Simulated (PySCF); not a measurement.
All of these have the formula C5H8FN. Computed with PySCF 2.14.0, density-fitted response routines, TDDFT PBE0/def2-SVPD, vertical, gas phase, core orbitals frozen in the response. Geometries: GFN2-xTB; one conformer of each isolated species. Triplets are in the Tamm–Dancoff approximation.

A. `C/N=C(C)/C=C/F`
B. `F[C@H]1CCC=NC1`
C. `CC(C)(C#N)CF`
D. `CCC[C@H](F)C#N`

Lowest singlet levels (six at most, fewer where fewer were computed) with oscillator strengths:

1. 4.90 eV (f 0.002); 6.53 eV (f 0.008); 7.17 eV (f 0.007); 7.39 eV (f 0.009); 7.54 eV (f 0.105); 7.60 eV (f 0.045); T1 4.11 eV
2. 4.10 eV (f 0.000); 5.26 eV (f 0.291); 6.56 eV (f 0.006); 6.59 eV (f 0.015); 7.05 eV (f 0.041); 7.11 eV (f 0.002); T1 3.05 eV
3. 7.83 eV (f 0.001); 8.17 eV (f 0.005); 8.25 eV (f 0.006); 8.71 eV (f 0.067); 8.82 eV (f 0.060); 9.08 eV (f 0.002); T1 6.46 eV
4. 7.29 eV (f 0.000); 8.04 eV (f 0.004); 8.34 eV (f 0.008); 8.41 eV (f 0.013); 8.55 eV (f 0.001); 8.73 eV (f 0.012); T1 6.26 eV

Question: Match each spectrum to its molecule.

Answer: 1 = B, 2 = A, 3 = C, 4 = D.
- A: S1 at 4.10 eV, HOMO-1→LUMO (94%); Löwdin shares by element: HOMO carbon 51% or more, nitrogen 25% (atoms not listed hold the other 24%); LUMO carbon 57% or more, nitrogen 20% (atoms not listed hold the other 23%); HOMO -6.98 and LUMO -1.24 eV.
- B: S1 at 4.90 eV, HOMO→LUMO (98%); Löwdin shares by element: HOMO nitrogen 52%, carbon 28% or more (atoms not listed hold the other 20%); LUMO carbon 42% or more, nitrogen 33%, hydrogen 5% or more (atoms not listed hold the other 20%); HOMO -7.02 and LUMO -0.20 eV.
- C: S1 at 7.83 eV, HOMO-1→LUMO+1 (38%), HOMO-1→LUMO (30%), HOMO→LUMO+2 (14%); Löwdin shares by element: HOMO carbon 44% or more, nitrogen 30% (atoms not listed hold the other 26%); LUMO carbon 34% or more, nitrogen 11% (atoms not listed hold the other 55%); HOMO -9.45 and LUMO 0.29 eV; point group Cs.
- D: S1 at 7.29 eV, HOMO→LUMO (82%); Löwdin shares by element: HOMO carbon 42% or more, nitrogen 26% (atoms not listed hold the other 32%); LUMO carbon 43% or more, nitrogen 30%, fluorine 13%; HOMO -9.62 and LUMO -0.30 eV.

Cost: 4 timed runs behind this (TDDFT PBE0/def2-SVPD; inputs of 15 atoms) took 22 to 68 s of wall time each, on one thread of various Arm Neoverse processors. The hosts were shared with other jobs, which can slow a run.
